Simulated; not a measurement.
Rb, 37 electrons, occupied as [Ar] 3d10 4s1.5 4p6 5s1 4d0.5 (fractional occupations, a model configuration). Method: scalar-relativistic Kohn-Sham, SOGGA, spin-unpolarised, spherical densities, point nucleus; computed with a radial shooting solver on a logarithmic mesh with Libxc functionals.

Local quantities along the radius. ELF = 1/(1 + alpha^2) is the electron localisation function; alpha = (tau - tau_W)/tau_unif compares the Pauli kinetic energy density with that of the uniform gas; s = |grad rho|/(2 (3 pi^2)^(1/3) rho^(4/3)) is the reduced gradient; 4 pi r^2 rho is in e/bohr; r v_xc is r times the local exchange-correlation potential (hartree bohr). tau is taken from the large components.

r (bohr),ELF,alpha,s,4 pi r^2 rho,r v_xc
0.003957,0.999,0.02320,0.4791,6.045,-0.1434
0.005405,0.999,0.02654,0.4729,9.902,-0.1809
0.007326,0.999,0.03212,0.4783,15.43,-0.2262
0.009928,0.998,0.04192,0.4961,22.86,-0.2801
0.01356,0.996,0.06107,0.5296,31.93,-0.3426
0.01838,0.990,0.1003,0.5811,40.40,-0.4057
0.02511,0.963,0.1968,0.6552,45.67,-0.4642
0.03403,0.835,0.4449,0.7325,45.07,-0.5050
0.04613,0.488,1.025,0.7281,40.38,-0.5267
0.06301,0.300,1.526,0.4975,38.62,-0.5583
0.0854,0.491,1.018,0.2953,45.80,-0.6754
0.1167,0.754,0.5718,0.3543,55.02,-0.8189
0.1581,0.735,0.6006,0.5298,50.59,-0.8772
0.2143,0.363,1.324,0.5931,35.90,-0.8363
0.2928,0.336,1.407,0.2550,32.65,-0.9063
0.3968,0.707,0.6445,0.2712,39.15,-1.112
0.5377,0.765,0.5547,0.5172,32.16,-1.161
0.7346,0.442,1.123,0.8339,15.26,-0.9855
0.9956,0.201,1.995,0.6239,7.371,-0.8289
1.36,0.677,0.6908,0.4708,6.262,-0.9628
1.843,0.775,0.5388,0.8248,4.114,-0.9510
2.498,0.367,1.315,1.390,1.568,-0.7420
3.413,0.069,3.671,1.408,0.5238,-0.5465
4.626,0.246,1.751,1.072,0.3241,-0.6202
6.269,0.252,1.723,1.786,0.1771,-0.5658
8.564,0.030,5.656,3.171,0.05400,-0.4037
11.61,0.002,20.51,5.285,0.01201,-0.3176
15.86,0.000,59.33,9.966,0.001995,-0.2026
21.49,0.000,209.1,24.15,0.0002095,-0.1080

On this mesh the ELF has minima near r = 0.063, 0.25, 1.00, 3.4 bohr, which separate the shells, and maxima near 0.0016 (1.00), 0.14 (0.78), 0.46 (0.77), 1.6 (0.79), 5.4 (0.34).

Self-consistent cycle (total energy in hartree, residual of the potential): 1: -2977.714655, 3e+00; 2: -2978.243935, 2e+00; 3: -2978.445423, 4e-01; 4: -2978.459131, 5e-02; 5: -2978.459431, 2e-02; 6: -2978.459286, 7e-04; 7: -2978.459280, 3e-04; 8: -2978.459280, 4e-05; 9: -2978.459280, 6e-05; 10: -2978.459280, 2e-05; 11: -2978.459280, 6e-06; 12: -2978.459280, 6e-08; 13: -2978.459280, 9e-09; 14: -2978.459280, 5e-09.

Cost: the calculation behind this needed 0.14 s (wall time) on one thread (processor not recorded).
